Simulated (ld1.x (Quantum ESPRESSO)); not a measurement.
**Building the PAW potential for copper (Cu) (BLYP, scalar-relativistic).**

ld1.x (Quantum ESPRESSO) 7.5 was run on this input:

```
&input
   title='Cu', zed=29., rel=1, dft='BLYP', iswitch=3,
   config='[Ar] 3d9 4s0 4p0',
   nld=3, rlderiv=1.70, eminld=-9.0, emaxld=5.0, deld=0.04
 /
 &inputp
   pseudotype=3, lpaw=.true., tm=.true., lloc=-1, rcloc=0.85,
   nlcc=.true., new_core_ps=.true., rcore=1.05,
   which_augfun='PSQ', rmatch_augfun_nc=.true.,
   file_pseudopw='Cu.UPF', file_wfcaegen='ae.wfc', file_wfcncgen='nc.wfc', file_beta='beta', file_chi='chi', file_wfcusgen='us.wfc'
 /
6
4S  1  0   0.00   0.00  1.20  1.55  0.0
4S  1  0   0.00  -1.15  1.20  1.55  0.0
3P  2  1   6.00   0.00  1.00  1.10  0.0
4P  3  1   0.00   0.00  1.00  1.10  0.0
3D  3  2   9.00   0.00  1.05  1.35  0.0
3D  3  2   0.00   0.15  1.05  1.35  0.0
 &test
   configts(1)='3p6 3d9 4s0 4p0'
 /
```

Command:

```bash
ld1.x < Cu.in > Cu.out
```

The program printed (shortened: banner, matrices, multipoles, cross overlaps and the repeated all-electron block are left out):

```
Program LD1 v.7.5
     --------------------------- All-electron run ----------------------------

     Cu
     scalar relativistic calculation

     atomic number is 29.00
     dft =BLYP   lsd =0 sic =0 latt =0  beta=0.20 tr2=1.0E-14
     Exchange-correlation= BLYP
                           (   1   3   1   3   0   0   0)
     mesh =1199 r(mesh) = 100.25372 a.u. xmin = -7.00 dx = 0.01250
     1 Ry =  13.60569312 eV, c = 137.03599908

     n l     nl                  e(Ry)          e(Ha)          e(eV)
     1 0     1S 1( 2.00)      -652.6353      -326.3177     -8879.5556
     2 0     2S 1( 2.00)       -80.0041       -40.0021     -1088.5115
     2 1     2P 1( 6.00)       -69.3264       -34.6632      -943.2341
     3 0     3S 1( 2.00)       -10.2992        -5.1496      -140.1272
     3 1     3P 1( 6.00)        -7.1694        -3.5847       -97.5450
     3 2     3D 1( 9.00)        -2.1798        -1.0899       -29.6577
     4 0     4S 1( 0.00)        -1.6650        -0.8325       -22.6535
     4 1     4P 1( 0.00)        -1.1524        -0.5762       -15.6791

     final scf error:  3.1E-15 reached in  33 iterations

     Etot =   -3308.242251 Ry,   -1654.121126 Ha,  -45010.928846 eV

     Ekin =    3357.710398 Ry,    1678.855199 Ha,   45683.977277 eV
     Encl =   -7914.959329 Ry,   -3957.479664 Ha, -107688.507708 eV
     Eh   =    1383.446039 Ry,     691.723020 Ha,   18822.742260 eV
     Exc  =    -134.439360 Ry,     -67.219680 Ha,   -1829.140674 eV

     normalization and overlap integrals

     s(1S/1S) =  1.000000  <r> =   0.0521  <r2> =    0.0037  r(max) =   0.0341
     s(2S/2S) =  1.000000  <r> =   0.2352  <r2> =    0.0653  r(max) =   0.1960
     s(2P/2P) =  1.000000  <r> =   0.2064  <r2> =    0.0523  r(max) =   0.1585
     s(3S/3S) =  1.000000  <r> =   0.7099  <r2> =    0.5825  r(max) =   0.6112
     s(3P/3P) =  1.000000  <r> =   0.7448  <r2> =    0.6555  r(max) =   0.6189
     s(3D/3D) =  1.000000  <r> =   0.9247  <r2> =    1.1245  r(max) =   0.5961
     s(4S/4S) =  1.000000  <r> =   2.2843  <r2> =    5.9320  r(max) =   1.9546
     s(4P/4P) =  1.000000  <r> =   2.7604  <r2> =    8.6959  r(max) =   2.3577

     ------------------------ End of All-electron run ------------------------

     --------------------- Generating PAW atomic setup --------------------

      Generating local potential from pseudized AE potential:
      Matching radius rcloc =   0.8500

      Local pseudo, rcloc= 0.846 Estimated cut-off energy=    33.90 Ry

      Computing core charge for nlcc:

       r > 1.06 : true rho core
      Core charge pseudized with two Bessel functions
      Integrated core pseudo-charge :   2.41
      Wfc-us  4S rcutus= 1.541  Estimated cut-off energy=    50.08 Ry
      Wfc-us  4S rcutus= 1.541  Estimated cut-off energy=    17.36 Ry
      Wfc-us  3P rcutus= 1.114  Estimated cut-off energy=    66.85 Ry
      Wfc-us  4P rcutus= 1.114  Estimated cut-off energy=   121.19 Ry
      Wfc-us  3D rcutus= 1.360  Estimated cut-off energy=    62.99 Ry
      Wfc-us  3D rcutus= 1.360  Estimated cut-off energy=   108.85 Ry

     Required augmentation: PSQ   radius:    1.550000

     Q pseudized with Bessel functions
     Expected ecutrho=     427.4616 due to l1=  1   l2=  2

     Estimated PAW energy = -396.431712 Ryd

     ------------------- End of pseudopotential generation -------------------

     Computing logarithmic derivative in   1.69295

       Warning: n=1, l=0 expected 0 nodes, found 1
       Setting wfc to zero for this iteration
       (This warning will only be printed once per wavefunction)

       Zero norm: self consistency problem; state:  3 (l=  0, j=0.0)
     Computing logarithmic derivative in   1.69295
     Computing the partial wave expansion
     R is outside the sphere for l=    0 j= 0.00
     R is outside the sphere for l=    0 j= 0.00
     R is outside the sphere for l=    1 j= 0.00
     R is outside the sphere for l=    1 j= 0.00
     R is outside the sphere for l=    2 j= 0.00
     R is outside the sphere for l=    2 j= 0.00

     ---------------------- Testing the pseudopotential ----------------------

     Cu
     scalar relativistic calculation

     atomic number is 29.00   valence charge is 17.00
     dft = SLA  LYP  B88  BLYP   lsd =0 sic =0 latt =0  beta=0.20 tr2=1.0E-14
     mesh =1199 r(mesh) = 100.25372 xmin = -7.00 dx = 0.01250

     n l     nl             e AE (Ry)        e PS (Ry)    De AE-PS (Ry)
     2 1     3P   1( 6.00)       -7.16943       -7.16944        0.00001
     3 2     3D   1( 9.00)       -2.17980       -2.17981        0.00001
     1 0     4S   1( 0.00)       -1.66500       -1.66500        0.00000
     3 1     4P   1( 0.00)       -1.15239       -1.15238       -0.00002

     eps = 4.3E-15  iter =  4

     Etot =   -3308.242251 Ry,   -1654.121126 Ha,  -45010.928846 eV
     Etotps =  -396.431766 Ry,    -198.215883 Ha,   -5393.728950 eV

     Ekin =     367.249310 Ry,     183.624655 Ha,    4996.681405 eV
     Encl =    -873.818902 Ry,    -436.909451 Ha,  -11888.911829 eV
     Ehrt =     244.577167 Ry,     122.288584 Ha,    3327.641880 eV
     Ecxc =    -134.439340 Ry,     -67.219670 Ha,   -1829.140406 eV
     (Ecc =      -3.544616 Ry,      -1.772308 Ha,     -48.226962 eV)

     ---------------------- End of pseudopotential test ----------------------
```

The ghost test of this file was not conclusive. Its overlap operator is not positive definite in a basis up to 400 Ry (lowest eigenvalue s -0.15, p -0.27), so the file is unfit for use: the generalised eigenproblem breaks down once the basis is large enough, and its test numbers describe a broken file.

Generation and configuration tests took about 2.4 s on one core of a shared server CPU.
